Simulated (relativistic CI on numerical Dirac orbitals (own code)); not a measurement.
# Db36+: sensitivity of the levels to the model

Base calculation: Dirac-Coulomb-Breit CI, orbitals from a KLI potential per configuration, model QED (radiative potential, 1s self-energy scaled to tabulated hydrogen-like ionisation energies), unscaled Slater integrals.

CI space (outside the closed core [Kr] 4d10 4f14): 5s²5p⁶5d, 5s²5p⁶5f, 5s²5p⁵5d², 5s²5p⁶5g, 5s²5p⁶6s, 5s²5p⁵5d5f, 5s5p⁶5d², 5s²5p⁶6p, 5s²5p⁵5d5g, 5s5p⁶5d5f, 5s²5p⁶6d, 5s²5p⁵5d6s, 5p⁶5d³, 5p⁵5d⁴, 5p⁵5d³5f. Double excitations out of closed p, d and f shells are left out; levels of such configurations are missing from the list, as are those of other unlisted configurations, and high levels can miss mixing partners. These lack a partner that the ground configuration has and come out too high: 5s²5p⁵5d5g, 5s²5p⁵5d6s.

The lowest level and the first level of each name with at least 55 % of one term (blank where a level has no safe partner in the second run):

```csv
Level,Base (cm⁻¹),Shift (cm⁻¹)
5s²5p⁶5d ²D3/2,0,0
5s²5p⁶5d ²D5/2,224187,-31
5s²5p⁵5d² ⁴D°1/2,1138299,-1253
5s²5p⁵5d² ⁴G°9/2,1355929,-1218
5s²5p⁵5d² ²H°11/2,1383498,-1229
5s²5p⁵5d² ²G°9/2,1434966,-1251
5s²5p⁵5d² ²F°5/2,1486825,-1276
5s²5p⁵5d² ²P°1/2,1561893,-1277
5s²5p⁵5d² ⁴G°11/2,1579255,-1180
5s²5p⁶5f ²F°7/2,1822636,-1203
5s²5p⁶6s ²S1/2,2172051,-2154
5s²5p⁶6p ²P°1/2,2542576,-2184
5s²5p⁵5d5f ⁴G5/2,2764958,-2426
5s²5p⁵5d5f ⁴D1/2,2837214,-2436
```

At this charge energies of transitions that change n are usually good to better than 1 %, and those within a shell (Δn = 0) to a few per cent.

**Question.** One thing was changed in a second run, which moved the levels as shown. Which?
A. QED terms removed
B. P86 correlation estimate
C. one mean potential for all configurations
D. configuration mixing switched off
E. Breit term removed

**Answer.** C. One mean potential for all configurations. One potential for all configurations removes the relaxation of the orbitals, which moves whole configurations and changes the integrals a little.

LS names give the leading component of a level, which can be under half, so a name can repeat, a term be missing and a line seem to break the LS rules.

Cost: of two timed runs behind this, the shorter needed 1.1 s of wall time and the longer 1.8 s, on one thread of Arm Neoverse V2. The hosts were shared with other jobs, which can slow a run.
